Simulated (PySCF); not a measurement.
C2H5FO2Si, SMILES O1C(OC1)(F)[SiH3]. Heavy atoms are numbered as in [F:1][C:2]1([SiH3:3])[O:4][CH2:5][O:6]1. Hydrogens are named by the atom that carries them.

Geometry: B3LYP-D3(BJ)/def2-SVP. This is a generated structure with no PubChem entry under its InChIKey; it may be hypothetical.

Computed with r2SCAN/def2-TZVP (PySCF).

ESP charges are fitted to the potential on shells at 1.4 to 2.0 van der Waals radii. Atomic charges (e), one atom of each kind:

```tsv
atom	ESP fit	IAO	Löwdin
F1	-0.22	-0.30	0.15
C2	0.58	0.42	-0.66
Si3 (SiH3)	0.07	0.59	0.34
O4	-0.42	-0.42	0.18
C5 (CH2)	0.34	0.17	-0.31
H on Si3	-0.02	-0.12	-0.03
H on C5	0.05	0.14	0.11
```

Computed Mayer and Wiberg (Löwdin basis) orders of the bonds:
```csv
bond,Mayer,Wiberg
F1–C2,1.05,1.71
C2–Si3,0.95,1.04
C2–O4,1.01,1.47
O4–C5,0.98,1.43
C2–O6,1.01,1.47
C5–O6,0.98,1.43
```
